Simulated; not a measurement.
`C[O][In]([F])[SH]` + H₂O → `C[O][In]([OH])[SH]` + H–F  (formal hydrolysis of the In–F bond)

Calculated with an electronic-structure code (gas phase, PBE0-D4/def2-TZVP geometries, no zero-point term in ΔE). CCSD(T)/CBS is the MP2 limit (def2-TZVPP, def2-QZVPP) plus CCSD(T) − MP2 in def2-TZVPP, frozen cores. This one scheme is used for every species. DFT in def2-TZVPP. Elements past krypton have def2 core potentials. For In outer-core shells are correlated without core-valence functions, which leaves a few kJ/mol of doubt a bond. One conformer a species, not always the lowest.

`C[O][In]([F])[SH]`:

Cartesian coordinates in Å:
```
C -0.269 -1.323 -1.078
O -0.349 -0.719 0.195
In 0.304 1.103 0.516
F 0.972 1.930 -1.116
S 0.325 2.281 2.544
H 0.045 -0.637 -1.872
H 0.443 -2.156 -1.051
H -1.253 -1.723 -1.347
H -0.218 1.245 3.209
```

H₂O:

Cartesian coordinates in Å:
```
O -0.210 0.285 0.163
H 0.058 -0.545 0.563
H 0.152 0.261 -0.726
```

`C[O][In]([OH])[SH]`:

Cartesian coordinates in Å:
```
C -0.731 -0.241 1.725
O -0.053 -0.873 0.664
In 0.428 0.098 -0.981
O 0.011 2.030 -0.913
S 1.441 -1.055 -2.775
H -0.491 0.825 1.825
H -1.819 -0.328 1.611
H -0.452 -0.737 2.661
H 0.272 2.504 -1.707
H 1.395 -2.223 -2.110
```

H–F:

Cartesian coordinates in Å:
```
F 0.395 0.121 0.203
H -0.395 -0.121 -0.203
```

```tsv
species	B2PLYP energy (Eh)
`C[O][In]([F])[SH]`	-803.60305
H₂O	-76.41329
`C[O][In]([OH])[SH]`	-779.56572
H–F	-100.43758
```

(1) Work out ΔE.

Largest T1 diagnostic among the species: 0.016.

## Answers

(1) ΔE = (-779.56572) + (-100.43758) − (-803.60305) − (-76.41329) = 0.01304 Eh = +0.35 eV. CCSD(T)/CBS gives +0.31 eV.

In def2-TZVPP, CCSD(T) changes the Hartree–Fock value by −0.15 eV (the triples alone add −0.02 eV) and MP2 changes it by −0.19 eV.

Wall-clock times of runs on species here (2 to 10 atoms): CCSD(T)/def2-QZVPP single point (2 runs), 0.75 to 1.4 s each on 2 threads; PBE0-D4/def2-TZVP relaxation (4 runs), 0.76 s to 2.2 min each on 2 to 4 threads, plus one NVIDIA H100 GPU for one of the runs. They ran on AMD EPYC 7R13 or Intel Xeon at 2.8 GHz (where recorded). Some hosts and some GPUs were shared, so the times are rough. The program was a development build.
